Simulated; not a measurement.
Reactions of C$_{3}$H$_{6}$N$_{2}$O, SMILES `COCN=C=N`.

Calculated with an electronic-structure code (gas phase, PBE0-D4/def2-TZVP geometries, no zero-point term in ΔE). CCSD(T)/CBS adds triple-zeta CCSD(T) − MP2 to the extrapolated MP2 energy (def2 sets, frozen cores). This one scheme is used for every species, atoms too. Double bonds are as drawn, so ΔE can hold a change between cis and trans. DFT in def2-TZVPP. No spin–orbit coupling; open shells (•) take unrestricted orbitals. Spin–orbit coupling would lower the free atoms: a little for C, O. Each species was taken in one conformer, which may not be the lowest.

```tsv
reaction	CCSD(T)/CBS(def2) (eV)
`COCN=C=N` → `N/C=N\CC=O`	-0.70
`COCN=C=N` → `CN1CN=C1O`	-0.03
`COCN=C=N` → `CN=C(O)C=N`	?
`COCN=C=N` → `C=NC(=N)OC`	?
`COCN=C=N` + `COCCOC` → `COCCOCCOC` + `N=C=N`	-0.15
`COCN=C=N` + CH₃OH → `COCOC` + `N=C=N`	-0.12
`COCN=C=N` → 3 C• + 6 H• + 2 N• + O•	50.02
`COCN=C=N` → `N/C=C(\N)C=O`	-0.80
```

Q: Fill in the missing values. (Estimate.)

A: The calculation gave: `COCN=C=N` → `CN=C(O)C=N`: -0.52 eV; `COCN=C=N` → `C=NC(=N)OC`: -0.27 eV.

Largest T1 diagnostic: 0.017, for `N=C=N`.

Wall-clock times of runs on species here: CCSD(T)/def2-TZVPP single point (11 runs), 2.4 s to 5 min each. They ran on 2 to 5 threads of various AMD EPYC and Arm Neoverse processors (where recorded), plus one NVIDIA H100 GPU for 2 of the runs. Some shared hosts and GPUs; development build.
